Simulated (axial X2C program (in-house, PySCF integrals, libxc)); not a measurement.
## Curves of HNoH⁺ from open-shell CI on f13 s0

Computed with an in-house all-electron X2C program for linear molecules (integrals from PySCF): two-component X2C with atomic mean-field Coulomb and Gaunt terms, basis H dyall-v3z, No dyall-v3z (cores contracted in-house). Orbitals come from Hartree–Fock averaged over the configuration No f13 s0; CI then distributes these electrons over the f, s shells of No.

Scan along the symmetric stretch (R is each bond); masses H 1.008 u, No 259.101 u, H 1.008 u. Energies in cm⁻¹ from the lowest point; levels are followed by energy order within each Ω. Lowest level at 2.024 Å: 100% f13.

```csv
R (Å),(1)Ω=1/2,(1)Ω=3/2,(1)Ω=5/2,(1)Ω=7/2
1.882,1097,4675,6340,8810
1.953,95,3121,4782,7205
2.024,0,2602,4240,6600
2.105,793,3017,4613,6890
2.186,2346,4274,5817,8003
2.277,4783,6445,7920,9998
2.388,8466,9874,11258,13203
```

Fit the curves (1)Ω=1/2, (1)Ω=3/2, (1)Ω=5/2, (1)Ω=7/2 near their minima.

From the open-shell CI curves, Te from the lowest:

```
   level  Te (cm⁻¹)  Re (Å)  ωe (cm⁻¹)
(1)Ω=1/2          0   1.996     1633.4
(1)Ω=3/2       2659   2.030     1644.1
(1)Ω=5/2       4294   2.033     1624.4
(1)Ω=7/2       6642   2.039     1599.3
```

Without dynamic correlation distances can be off by several hundredths of an Å (long for ionic bonds, short for multiple bonds) and the wavenumbers are rough.

Dynamic correlation is missing, so gaps between terms are too wide and other configurations may lie lower; the lowest level listed is that of this model, not necessarily the ground state. At most 4 roots were kept for each Ω > 0 (twice that for Ω = 0) within 2.2 eV of the lowest, so higher up levels can be missing between those listed; levels with Ω > 0 are doubly degenerate and listed once, Ω = 0 levels singly. Some active spinors are only partly of the character that their shell is named for, so the shell names and counts are nominal. States that fill the shells left empty in the average are placed too high. The molecule was held linear; bending was not examined.

Run times: 9 timed runs behind this (inputs of 3 atoms) took 1.8 to 37 s of wall time each (median 2.4 s), on one thread of Arm Neoverse V1. The hosts were shared with other jobs.
